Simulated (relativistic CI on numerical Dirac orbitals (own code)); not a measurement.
**Inner-shell lines of I²⁰⁺**

Calculated at this level of theory: Dirac-Coulomb-Breit CI, separate exchange-only KLI orbitals for each configuration, model QED (radiative potential, 1s self-energy scaled to tabulated hydrogen-like ionisation energies), valence Slater integrals scaled by 0.9 (own radial code, finite nucleus).

Configuration list (outside the closed core 2s2 2p6 3s2 3p6 3d10): 1s2 4s2 4p3, 1s 4s2 4p4, 1s 4s2 4p3 5p, 1s2 4s 4p4, 1s 4s 4p5, 1s 4s 4p4 5p. Levels of other configurations are missing.

The table holds the strongest lines. The upper levels have an inner-shell vacancy. Auger decay, open to those above the ionisation limit, is not computed, and radiative decays to configurations outside the model are missing too. Absolute energies can be off by a few tenths of a per cent, so close lines can change order. LS names give the leading component, which can be well under half, for lower levels too. Brackets number the levels in order of energy.

| λ (Å) | Upper | Lower | A (s⁻¹) | gA (s⁻¹) |
| --- | --- | --- | --- | --- |
| 0.374213 | 1s 4s2 4p4 2P_3/2 [15] | 1s2 4s2 4p3 2D°_5/2 [3] | 1.64e+14 | 6.57e+14 |
| 0.374211 | 1s 4s2 4p4 2D_5/2 [19] | 1s2 4s2 4p3 2P°_3/2 [5] | 1.13e+14 | 6.78e+14 |
| 0.374199 | 1s 4s2 4p4 4P_5/2 [14] | 1s2 4s2 4p3 2D°_3/2 [2] | 7.01e+13 | 4.21e+14 |
| 0.374064 | 1s 4s2 4p4 4P_5/2 [14] | 1s2 4s2 4p3 4S°_3/2 [1] | 9.27e+13 | 5.56e+14 |
| 0.374061 | 1s 4s2 4p4 2D_3/2 [20] | 1s2 4s2 4p3 2P°_1/2 [4] | 1.14e+14 | 4.54e+14 |
| 0.374044 | 1s 4s2 4p4 2P_3/2 [15] | 1s2 4s2 4p3 4S°_3/2 [1] | 3.01e+14 | 1.21e+15 |
| 0.37403 | 1s 4s2 4p4 2D_5/2 [19] | 1s2 4s2 4p3 2D°_5/2 [3] | 1.95e+14 | 1.17e+15 |
| 0.374027 | 1s 4s2 4p4 4P_3/2 [17] | 1s2 4s2 4p3 2D°_3/2 [2] | 1.44e+14 | 5.77e+14 |
| 0.374016 | 1s 4s2 4p4 2D_3/2 [20] | 1s2 4s2 4p3 2D°_5/2 [3] | 1.98e+14 | 7.93e+14 |
| 0.374014 | 1s 4s2 4p4 2P_1/2 [18] | 1s2 4s2 4p3 2D°_3/2 [2] | 2.63e+14 | 5.26e+14 |
| 0.37401 | 1s 4s2 4p4 2S_1/2 [21] | 1s2 4s2 4p3 2P°_3/2 [5] | 3.66e+14 | 7.32e+14 |
| 0.373995 | 1s 4s 4p5 4P°_5/2 [22] | 1s2 4s 4p4 4P_5/2 [6] | 2.19e+14 | 1.32e+15 |
| 0.373963 | 1s 4s 4p5 2P°_3/2 [23] | 1s2 4s 4p4 4P_5/2 [6] | 1.78e+14 | 7.14e+14 |
| 0.371005 | 1s 4s2 4p3 5p 4P_5/2 [36] | 1s2 4s2 4p3 4S°_3/2 [1] | 1.04e+14 | 6.24e+14 |
| 0.371001 | 1s 4s 4p4 5p 4D°_5/2 [89] | 1s2 4s 4p4 4P_5/2 [6] | 8.75e+13 | 5.25e+14 |
| 0.37099 | 1s 4s2 4p3 5p 4P_5/2 [54] | 1s2 4s2 4p3 2D°_3/2 [2] | 7.64e+13 | 4.58e+14 |
| 0.370989 | 1s 4s2 4p3 5p 2D_5/2 [59] | 1s2 4s2 4p3 2D°_5/2 [3] | 7.73e+13 | 4.64e+14 |
| 0.370989 | 1s 4s 4p4 5p 4D°_7/2 [91] | 1s2 4s 4p4 4P_5/2 [6] | 7.03e+13 | 5.62e+14 |
| 0.370985 | 1s 4s2 4p3 5p 2F_7/2 [60] | 1s2 4s2 4p3 2D°_5/2 [3] | 7.68e+13 | 6.15e+14 |
| 0.370977 | 1s 4s2 4p3 5p 2D_5/2 [76] | 1s2 4s2 4p3 2P°_3/2 [5] | 9.75e+13 | 5.85e+14 |

The run behind this took 0.65 s (wall time) on one thread (processor not recorded).
